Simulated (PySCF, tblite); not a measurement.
Parent: `[CH3:1][CH2:2]/[CH:3]=[CH:4]\[C:5](=[O:6])[Cl:7]` with C1–C2–C3–C4 179°, C3–C4–C5–O6 1°, C5H7ClO.

The geometries are computed with GFN2-xTB (gas phase). One conformer each, not checked by frequencies here.

```
coordinate of the parent    value
                   C1–C2  1.523 Å
                   C2–C3  1.485 Å
                   C3=C4  1.341 Å
                   C4–C5  1.447 Å
                   C5=O6  1.191 Å
                  C5–Cl7  1.783 Å
                C1–C2–C3   112.8°
                C2–C3–C4   125.8°
                C3–C4–C5   122.2°
                C4–C5–O6   129.3°
               C4–C5–Cl7   111.6°
               O6–C5–Cl7   119.2°
```

Task: How does the shared frame change in `[O:1]=[C:2]([Cl:3])/[CH:4]=[CH:5]\[C:6]([F:7])([F:8])[F:9]` with O1–C2–C4–C5 0°, C4H2ClF3O? Atoms pair as C2 = C6, C3 = C5, C4 = C4, C5 = C2, O6 = O1, Cl7 = Cl3 (parent first).

Result: 
```
   parent   relative  value in the relative  change
    C2–C3      C6–C5                1.508 Å  +0.023
    C3=C4      C5=C4                1.330 Å  -0.011
    C4–C5      C4–C2                1.474 Å  +0.027
    C5=O6      C2=O1                1.184 Å  -0.007
   C5–Cl7     C2–Cl3                1.766 Å  -0.017
 C2–C3–C4   C6–C5–C4                 125.4°    -0.4
 C3–C4–C5   C5–C4–C2                 124.3°    +2.1
 C4–C5–O6   C4–C2–O1                 128.9°    -0.4
C4–C5–Cl7  C4–C2–Cl3                 110.6°    -1.0
O6–C5–Cl7  O1–C2–Cl3                 120.5°    +1.3
```

Of the parent's bonds, C4–C5 changes most (+0.027 Å). Bonds of the relative outside the shared frame: C6–F7 1.344, C6–F8 1.336, C6–F9 1.336 Å.

Run time: one of the runs behind this, the PBE0/pcSseg-1 NMR shielding run (14 atoms in its input), took 58 s of wall time on one thread (processor not recorded).
